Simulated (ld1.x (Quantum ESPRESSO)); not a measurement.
**helium: what ld1.x (Quantum ESPRESSO) 7.5 does with a changed input**

Command:

```bash
ld1.x < He.in > He.out
```

Input:

```
&input
   title='He', zed=2., rel=1, dft='PBESOL', iswitch=3,
   config='[He] 2p-2',
   nld=2, rlderiv=0.55, eminld=-3.0, emaxld=5.0, deld=0.02
 /
 &inputp
   pseudotype=3, tm=.true., lloc=-1, rcloc=0.40,
   nlcc=.false.,
   which_augfun='PSQ', rmatch_augfun=0.35,
   file_pseudopw='He.UPF', file_wfcaegen='ae.wfc', file_wfcncgen='nc.wfc', file_beta='beta', file_chi='chi', file_wfcusgen='us.wfc'
 /
4
1S  1  0   2.00   0.00  0.40  0.50  0.0
1S  1  0   0.00  -0.70  0.40  0.50  0.0
2P  2  1  -2.00   0.00  0.40  0.45  0.0
2P  2  1  -2.00   0.40  0.40  0.45  0.0
 &test
   configts(1)='1s2'
 /
```

Output (end):

```
     He
     scalar relativistic calculation

     atomic number is  2.00
     dft =PBESOL   lsd =0 sic =0 latt =0  beta=0.20 tr2=1.0E-14
     Exchange-correlation= PBESOL
                           (   1   4  10   8   0   0   0)
     mesh = 985 r(mesh) = 100.16840 a.u. xmin = -7.00 dx = 0.01250
     1 Ry =  13.60569312 eV, c = 137.03599908

     n l     nl                  e(Ry)          e(Ha)          e(eV)
     1 0     1S 1( 2.00)        -1.1392        -0.5696       -15.4990

     final scf error:  9.1E-15 reached in  18 iterations

     Etot =      -5.715732 Ry,      -2.857866 Ha,     -77.766492 eV

     Ekin =       5.627387 Ry,       2.813693 Ha,      76.564499 eV
     Encl =     -13.361768 Ry,      -6.680884 Ha,    -181.796112 eV
     Eh   =       4.027398 Ry,       2.013699 Ha,      54.795537 eV
     Exc  =      -2.008749 Ry,      -1.004374 Ha,     -27.330416 eV

     normalization and overlap integrals

     s(1S/1S) =  1.000000  <r> =   0.9512  <r2> =    1.2669  r(max) =   0.5666

     ------------------------ End of All-electron run ------------------------

     --------------------- Generating US pseudopotential ---------------------

      Generating local potential from pseudized AE potential:
      Matching radius rcloc =   0.4000

      Local pseudo, rcloc= 0.399 Estimated cut-off energy=   144.86 Ry
      Wfc-us  1S rcutus= 0.500  Estimated cut-off energy=   176.02 Ry
      Wfc-us  1S rcutus= 0.500  Estimated cut-off energy=   177.04 Ry
     Message from routine find_qi:
     qmax not found

 %%%%%%%%%%%%%%%%%%%%%%%%%%%%%%%%%%%%%%%%%%%%%%%%%%%%%%%%%%%%%%%%%%%%%%%%%%%%%%
     Error in routine compute_phius (1):
     problems with find_qi
 %%%%%%%%%%%%%%%%%%%%%%%%%%%%%%%%%%%%%%%%%%%%%%%%%%%%%%%%%%%%%%%%%%%%%%%%%%%%%%

     stopping ...
```

Task: This input was made by a single change from one that runs to its end. What was changed?

Result: The change: energy 0.00 typed for the extra wave 2P. The program stops during the generation: "compute_phius: problems with find_qi". Messages: qmax not found.

Timing: of two timed runs behind this (1 unconverged or failed), the shorter lasted 0.05 s of wall time and the longer 0.6 s, on one thread (processor not recorded).
